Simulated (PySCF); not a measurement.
Isomers of C5H7NOSi, one GFN2-xTB conformer each. Single-point energies are computed at PBE0/pcSseg-1 (PySCF, gas phase, no added dispersion term), electronic only.

| SMILES | GFN2-xTB relative energy (kJ/mol) |
| --- | --- |
| [SiH3]Oc1cccnc1 | 5.9 |
| [SiH3]/C=C/c1ncco1 | 212.0 |
| [SiH3]Oc1ccncc1 | 0.0 |
| N#C[C@@H]1C=C[SiH2]OC1 | 183.4 |
| O=CNC1=C[SiH2]C=C1 | 280.9 |
| O[SiH2]c1ccncc1 | 62.2 |
| O=C=N[SiH]1CC=CC1 | 92.8 |
| N#CC1=CC[SiH2]OC1 | 160.0 |

Conformers: `[SiH3:1][O:2][c:3]1[cH:4][cH:5][cH:6][n:7][cH:8]1` with Si1–O2–C3–C4 180°; `[SiH3:1]/[CH:2]=[CH:3]/[c:4]1[n:5][cH:6][cH:7][o:8]1` with C2–C3–C4–N5 0°; `[SiH3:1][O:2][c:3]1[cH:4][cH:5][n:6][cH:7][cH:8]1` with Si1–O2–C3–C4 180°; `[N:1]#[C:2][C@@H:3]1[CH:4]=[CH:5][SiH2:6][O:7][CH2:8]1` with C2–C3–C4–C5 -157°, C4–C5–Si6–O7 6°, C5–Si6–O7–C8 21°, Si6–O7–C8–C3 -54°; `[O:1]=[CH:2][NH:3][C:4]1=[CH:5][SiH2:6][CH:7]=[CH:8]1` with O1–C2–N3–C4 0°, C2–N3–C4–C5 0°; `[OH:1][SiH2:2][c:3]1[cH:4][cH:5][n:6][cH:7][cH:8]1` with H–O1–Si2–C3 -57°, O1–Si2–C3–C4 -55°; `[O:1]=[C:2]=[N:3][SiH:4]1[CH2:5][CH:6]=[CH:7][CH2:8]1` with C2–N3–Si4–C5 -43°; `[N:1]#[C:2][C:3]1=[CH:4][CH2:5][SiH2:6][O:7][CH2:8]1` with C3–C4–C5–Si6 42°, C4–C5–Si6–O7 -42°, C5–Si6–O7–C8 9°, Si6–O7–C8–C3 29°.

Q: What does PBE0/pcSseg-1 give for the same structures?

A: 
```tsv
SMILES	PBE0/pcSseg-1 E (Eh)	PBE0/pcSseg-1 (kJ/mol)	GFN2-xTB (kJ/mol)	point group
O=C=N[SiH]1CC=CC1	-613.70906	0.0	92.8	near Cs
O[SiH2]c1ccncc1	-613.69862	27.4	62.2	C1
[SiH3]Oc1ccncc1	-613.68072	74.4	0.0	Cs
[SiH3]Oc1cccnc1	-613.67732	83.3	5.9	Cs
N#CC1=CC[SiH2]OC1	-613.65896	131.5	160.0	C1
N#C[C@@H]1C=C[SiH2]OC1	-613.65270	148.0	183.4	C1
O=CNC1=C[SiH2]C=C1	-613.64361	171.8	280.9	Cs
[SiH3]/C=C/c1ncco1	-613.62728	214.7	212.0	Cs
```

GFN2-xTB puts [SiH3]Oc1ccncc1 lowest instead; measured from each level's own lowest isomer, the values differ by up to 109.1 kJ/mol (O=CNC1=C[SiH2]C=C1: 280.9 against 171.8). As drawn, the lowest has a C=O bond, cumulated double bonds and a C=N bond, which the highest lacks; the highest has an aromatic ring, which the lowest lacks. Neighbours about 10 kJ/mol apart or less ([SiH3]Oc1ccncc1 and [SiH3]Oc1cccnc1) can change places with a better method, another conformer or zero-point energy.

Q: Which frontier levels, dipoles and rotational constants go with these structures?

A: 
```tsv
SMILES	HOMO (eV, PBE0/pcSseg-1)	LUMO (eV)	dipole (D)	A, B, C (MHz)
O=C=N[SiH]1CC=CC1	-7.35	0.48	2.53	3367, 996.7, 985.6
O[SiH2]c1ccncc1	-7.40	-1.32	1.67	4514, 1033, 896.0
[SiH3]Oc1ccncc1	-7.40	-0.51	2.75	5264, 1022, 864.4
[SiH3]Oc1cccnc1	-7.09	-0.79	1.72	5124, 1039, 872.7
N#CC1=CC[SiH2]OC1	-7.73	-1.48	4.44	3986, 1170, 973.2
N#C[C@@H]1C=C[SiH2]OC1	-8.30	-0.96	3.24	4242, 1163, 953.1
O=CNC1=C[SiH2]C=C1	-6.48	-1.59	3.71	4103, 1094, 872.9
[SiH3]/C=C/c1ncco1	-6.75	-1.55	1.51	7577, 718.3, 661.1
```

Cost: 8 timed runs behind this (PBE0/pcSseg-1 NMR shielding; inputs of 15 atoms) needed 21 to 95 s of wall time each (median 41 s), on one thread of various AMD EPYC, Arm Neoverse and Intel Xeon processors (where recorded). Some hosts were shared with other jobs, which can slow a run.
